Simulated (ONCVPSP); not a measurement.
**How hard is this Nb (Z = 41) ONCV potential?**

Nb, optimised norm-conserving Vanderbilt (ONCV), made with ONCVPSP 4.0.1 (LDA (Perdew-Wang 92), scalar-relativistic). Core [Kr], reference 4d4 5s1. Waves: 5s: rc 3.00 bohr, ncon 4, nbas 9, qcut 2 1/bohr, 1 projector; p scattering state at 0.15 Ha: rc 2.80 bohr, ncon 4, nbas 8, qcut 3.4 1/bohr, 3 projectors, debl 3.7 Ha; 4d: rc 1.70 bohr, ncon 4, nbas 8, qcut 6.5 1/bohr, 1 projector. Local part: polynomial inside 1.25 bohr (lpopt 5, dvloc0 1 Ha). Core correction: none.

In the p channel the program set the typed energies aside and used 0.050, 3.750, 7.450 Ha.

Question: For each optimised wave give the share of its norm inside rc, the residual kinetic energy above qcut (Ha) and the cutoffs (Ha) for errors of 10, 1, 0.1 and 0.01 mHa per electron.

Answer:

| wave | norm inside rc | residual KE | 10 mHa | 1 mHa | 0.1 mHa | 0.01 mHa |
| --- | --- | --- | --- | --- | --- | --- |
| 5s | 0.344 | 1.7e-03 | 1.2 | 2.7 | 18.8 | 25.9 |
| p projector 1 | 0.220 | 2.8e-04 | 0.9 | 3.9 | 15.6 | 26.5 |
| p projector 2 | 0.175 | 3.8e-02 | 8.6 | 23.5 | 35.2 | 49.2 |
| p projector 3 | 0.115 | 4.0e-01 | 19.0 | 41.8 | 49.0 | 69.2 |
| 4d | 0.389 | 6.5e-05 | 12.4 | 16.7 | 20.4 | 52.5 |

The occupied waves need 17 Ha and 20 Ha for 1 and 0.1 mHa. The cutoffs count occupied waves only; projector 3 of the p channel, the hardest unoccupied one, needs 42 Ha at the loose tolerance. Note: ghosts flagged at negative energy: s at -130.8 eV; GHOST(+) flagged for p at 130.9 eV. A true bound ghost makes a file unfit for plane-wave use. 1 of 4 tests not solved or not reliable.

Cost: the ONCVPSP run behind this took 2.5 s of wall time on one thread (processor not recorded).
